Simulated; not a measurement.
## Reading a saddle point

A first-order saddle point of TiH3Cl3O, singlet, PBE0-D4/def2-TZVP, with one imaginary mode of 1243i cm⁻¹:

```
8
angstrom
Ti -0.2604 0.2046 -0.4909
O 0.0982 -0.1044 1.4524
Cl 0.5509 -0.2237 -2.4838
Cl -1.9159 -1.2454 -0.4433
Cl -0.9294 2.2565 -0.5371
H 1.1286 -0.0883 0.7850
H 1.5458 0.1363 -0.1045
H -0.2177 -0.9357 1.8222
```

Basis: def2-TZVPP and def2-QZVPP; cores frozen in the correlated methods. Extrapolation: Hartree–Fock as exp(−7.88 √X), correlation as X^−2.97.

Task: Which contacts change along the imaginary mode, and what lies on either side? (Judge from chemistry; the calculation decides.)

Result: Computed: The step is TiHCl₃O ([OH][Ti]([Cl])([Cl])[Cl]) + H₂ → TiHCl₃ ([Cl][TiH]([Cl])[Cl]) + H₂O (still joined by a long Ti–O bond), with the molecules in contact on both sides. Shortening one way: Ti1–H7, O2–H6; lengthening the same way: Ti1–O2, H6–H7.
```json
{"pair": "Ti1–H7", "one side (Å)": "3.66", "saddle (Å)": "1.85", "other side (Å)": "1.67"}
{"pair": "O2–H6", "one side (Å)": "3.34", "saddle (Å)": "1.23", "other side (Å)": "0.96"}
{"pair": "Ti1–O2", "one side (Å)": "1.75", "saddle (Å)": "2.00", "other side (Å)": "2.21"}
{"pair": "H6–H7", "one side (Å)": "0.75", "saddle (Å)": "1.01", "other side (Å)": "2.28"}
```

Task: Which side is lower, and how far does the saddle lie above each? (An estimate is asked for; the value comes from the calculation.)

Result: Computed: The side with Ti1–O2, H6–H7 short is lower by 85.0 kJ/mol; the saddle lies 157.5 kJ/mol above it and 72.5 kJ/mol above the other (CCSD(T) at an estimated basis limit (MP2 extrapolated from triple and quadruple zeta, plus CCSD(T) − MP2 in triple zeta); electronic energies).

T1 diagnostic: at most 0.026. The T1 diagnostic is large here, which may signal multireference character or strong orbital relaxation, so CCSD(T) is less sure. The restricted Hartree–Fock reference is unstable towards an unrestricted one at one or more of these structures.

Labels in which every atom is bracketed show which atoms are joined, not bond orders.

For scale, one of the runs: CCSD(T)/def2-TZVPP, 263 basis functions, launched by `dft run in.yaml --threads 8 --pin off --events-out ev --progress --plain --max-ram 19148MiB`. Hardware: 8 CPU threads of an Arm Neoverse V2, shared host. Wall time 3.1 min; peak host memory 6.3 GiB.
